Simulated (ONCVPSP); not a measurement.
Pseudopotential generation for At: ONCV, PBEsol, scalar-relativistic.

ONCVPSP 4.0.1 was run on this input:

```
# ATOM AND REFERENCE CONFIGURATION
# atsym  z   nc   nv     iexc    psfile
  At 85.00   13    2  -116133      upf
#
#   n    l    f
    1    0    2.00
    2    0    2.00
    2    1    6.00
    3    0    2.00
    3    1    6.00
    3    2   10.00
    4    0    2.00
    4    1    6.00
    4    2   10.00
    4    3   14.00
    5    0    2.00
    5    1    6.00
    5    2   10.00
    6    0    2.00
    6    1    5.00
#
# PSEUDOPOTENTIAL AND OPTIMIZATION
# lmax
    1
#
#   l,   rc,      ep,       ncon, nbas, qcut
    0    1.85    0.00    3    8    3.50
    1    2.25    0.00    4    8    3.90
#
# LOCAL POTENTIAL
# lloc, lpopt,  rc(5),   dvloc0
    0    5    1.85    0.00
#
# VANDERBILT-KLEINMAN-BYLANDER PROJECTORs
# l, nproj, debl
    0    0    1.20
    1    1    0.80
#
# MODEL CORE CHARGE
# icmod, fcfact, rcfact
    3    4.00    1.25
#
# LOG DERIVATIVE ANALYSIS
# epsh1, epsh2, depsh
   -2.00    5.00    0.02
#
# OUTPUT GRID
# rlmax, drl
    6.00    0.01
#
# TEST CONFIGURATIONS
# ncnf
    4
# nvcnf
#   n    l    f
    2
    6    0    2.00
    6    1    4.00
#
    2
    6    0    2.00
    6    1    3.00
#
    2
    6    0    2.00
    6    1    2.00
#
    2
    6    0    1.00
    6    1    6.00
#
```

Command:

```bash
oncvpsp.x < At.dat > At.out
```

Resulting log (shortened: citation, most of the input echo, consistency checks and plot data are left out):

```
ONCVPSP  (Optimized Norm-Conservinng Vanderbilt PSeudopotential)
scalar-relativistic version 4.0.1

#   n    l    f        energy (Ha)
    1    0    2.00    -3.5247221E+03
    2    0    2.00    -6.3900074E+02
    2    1    6.00    -5.4334148E+02
    3    0    2.00    -1.5590120E+02
    3    1    6.00    -1.2877427E+02
    3    2   10.00    -1.0241225E+02
    4    0    2.00    -3.6704663E+01
    4    1    6.00    -2.7823662E+01
    4    2   10.00    -1.7951530E+01
    4    3   14.00    -7.1486725E+00
    5    0    2.00    -6.8545961E+00
    5    1    6.00    -4.2915301E+00
    5    2   10.00    -1.4552240E+00
    6    0    2.00    -7.1423408E-01
    6    1    5.00    -2.4596091E-01

Reference configufation results
  iterations    25
  all-electron total energy (Ha)   -2.28619915D+04

Begin loop to  construct optimized pseudo wave functions
and semi-local pseudopoentials for all angular momenta

Calculating optimized projector #   1

 for l=   0

    Fraction of norm inside rc  0.482301
    Optimizing pswf for qcut=   3.49 a_B^-1,  ecut=   6.09 Ha
    Residual kinetic energy error=  4.89D-03 Ha

    Energy error per electron        Cutoff
         Ha          eV             Ha
         0.01000     0.27211        5.32
         0.00100     0.02721       21.44
         0.00010     0.00272       59.11

Calculating optimized projector #   1

 for l=   1

    Fraction of norm inside rc  0.390274
    Optimizing pswf for qcut=   3.91 a_B^-1,  ecut=   7.63 Ha
    Residual kinetic energy error=  4.88D-04 Ha

    Energy error per electron        Cutoff
         Ha          eV             Ha
         0.01000     0.27211        3.93
         0.00100     0.02721        6.92
         0.00010     0.00272       20.72
         0.00001     0.00027       38.58

Construct Vanderbilt / Kleinmman-Bylander projectors

Model core correction analysis
  based on d2Exc/dn_idn_j

d2excae - all-electron derivatives

   -2.137056D-02   -1.592518D-02
   -1.592510D-02   -1.858094D-02

d2excps - pseudofunction derivatives with no core correction

   -3.476478D-02   -2.139510D-02
   -2.139718D-02   -2.072443D-02

rms 2nd derivative error    7.808062E-03

rmatch, rhocmatch    1.7002    1.1157

Teter function model core charge with specified parameters

d2excps - pseudofunction derivatives with core correction

   -2.491233D-02   -1.740437D-02
   -1.740454D-02   -1.904865D-02

rms 2nd derivative error    2.070004E-03

Pseudoatom total energy  -11.252636

Diagnostic tests using Vanderbilt-Kleinman-Bylander pseudopotentials
  1 or more projectors used as specified by nproj input data

   l    rcore       rmatch      e in        delta e   norm test  slope test

   0   1.8598429   1.9163118  -0.7142341   0.0000607   1.0000299   1.0003415

   1   2.2522243   2.3206067  -0.2459609  -0.0000008   1.0000005   1.0000188

 Testing for bound ghosts
   n   l    E NL Schr. Eq   E Basis Diag.   E Cutoff

   2   1       -0.245962       -0.243490     43.57

 Testing for highly-localized positive-energy ghosts
       l    <radius>/rc     E Basis Diag.   E Cutoff

Test configuration 0

   n   l     f        eae           eps        diff
   1   0  2.0000-3524.72213535
   2   0  2.0000 -639.00074439
   2   1  6.0000 -543.34148394
   3   0  2.0000 -155.90119761
   3   1  6.0000 -128.77426620
   3   2 10.0000 -102.41224829
   4   0  2.0000  -36.70466288
   4   1  6.0000  -27.82366219
   4   2 10.0000  -17.95153008
   4   3 14.0000   -7.14867247
   5   0  2.0000   -6.85459609
   5   1  6.0000   -4.29153009
   5   2 10.0000   -1.45522405
   6   0  2.0000   -0.71423408   -0.71417337    6.07D-05
   6   1  5.0000   -0.24596091   -0.24596174   -8.28D-07

    Total energies and differences
      AE_ref= -2.28619915D+04  AE_tst= -2.28619915D+04  dif=  0.00D+00
      PS_ref= -1.12526362D+01  PS_tst= -1.12526362D+01  dif=  0.00D+00
      PSP excitation error=  0.00D+00

Test configuration 1

   n   l     f        eae           eps        diff
   1   0  2.0000-3525.05645504
   2   0  2.0000 -639.33403153
   2   1  6.0000 -543.67485545
   3   0  2.0000 -156.23406634
   3   1  6.0000 -129.10714042
   3   2 10.0000 -102.74510559
   4   0  2.0000  -37.03721858
   4   1  6.0000  -28.15617840
   4   2 10.0000  -18.28399340
   4   3 14.0000   -7.48107845
   5   0  2.0000   -7.18604563
   5   1  6.0000   -4.62269898
   5   2 10.0000   -1.78494002
   6   0  2.0000   -1.02701380   -1.02724826   -2.34D-04
   6   1  4.0000   -0.53331150   -0.53344832   -1.37D-04

    Total energies and differences
      AE_ref= -2.28619915D+04  AE_tst= -2.28616049D+04  dif=  3.87D-01
      PS_ref= -1.12526362D+01  PS_tst= -1.08658157D+01  dif=  3.87D-01
      PSP excitation error= -2.26D-04

Test configuration 2

   n   l     f        eae           eps        diff
   1   0  2.0000-3525.43579402
   2   0  2.0000 -639.71147259
   2   1  6.0000 -544.05244467
   3   0  2.0000 -156.61069991
   3   1  6.0000 -129.48378170
   3   2 10.0000 -103.12172521
   4   0  2.0000  -37.41321518
   4   1  6.0000  -28.53209197
   4   2 10.0000  -18.65980205
   4   3 14.0000   -7.85677438
   5   0  2.0000   -7.55980907
   5   1  6.0000   -4.99584070
   5   2 10.0000   -2.15533351
   6   0  2.0000   -1.37216931   -1.37354613   -1.38D-03
   6   1  3.0000   -0.85022248   -0.85110844   -8.86D-04

    Total energies and differences
      AE_ref= -2.28619915D+04  AE_tst= -2.28609156D+04  dif=  1.08D+00
      PS_ref= -1.12526362D+01  PS_tst= -1.01757388D+01  dif=  1.08D+00
      PSP excitation error= -1.01D-03

Test configuration 3

   n   l     f        eae           eps        diff
   1   0  2.0000-3525.85280069
   2   0  2.0000 -640.12562685
   2   1  6.0000 -544.46681696
   3   0  2.0000 -157.02360211
   3   1  6.0000 -129.89669355
   3   2 10.0000 -103.53461309
   4   0  2.0000  -37.82510325
   4   1  6.0000  -28.94384619
   4   2 10.0000  -19.07139203
   4   3 14.0000   -8.26818877
   5   0  2.0000   -7.96817017
   5   1  6.0000   -5.40317430
   5   2 10.0000   -2.55847250
   6   0  2.0000   -1.74204261   -1.74594374   -3.90D-03
   6   1  2.0000   -1.18981852   -1.19259384   -2.78D-03

    Total energies and differences
      AE_ref= -2.28619915D+04  AE_tst= -2.28598978D+04  dif=  2.09D+00
      PS_ref= -1.12526362D+01  PS_tst= -9.15567819D+00  dif=  2.10D+00
      PSP excitation error= -3.24D-03

Test configuration 4

   n   l     f        eae           eps        diff
   1   0  2.0000-3524.78593167
   2   0  2.0000 -639.06347597
   2   1  6.0000 -543.40405164
   3   0  2.0000 -155.96448776
   3   1  6.0000 -128.83752908
   3   2 10.0000 -102.47543928
   4   0  2.0000  -36.76802062
   4   1  6.0000  -27.88694125
   4   2 10.0000  -18.01471216
   4   3 14.0000   -7.21181998
   5   0  2.0000   -6.91660803
   5   1  6.0000   -4.35264749
   5   2 10.0000   -1.51198570
   6   0  1.0000   -0.74901775   -0.75056175   -1.54D-03
   6   1  6.0000   -0.26877260   -0.26883383   -6.12D-05

    Total energies and differences
      AE_ref= -2.28619915D+04  AE_tst= -2.28615172D+04  dif=  4.74D-01
      PS_ref= -1.12526362D+01  PS_tst= -1.07776157D+01  dif=  4.75D-01
      PSP excitation error= -7.83D-04
```

The run took about 2.7 s on one core of a shared server CPU.
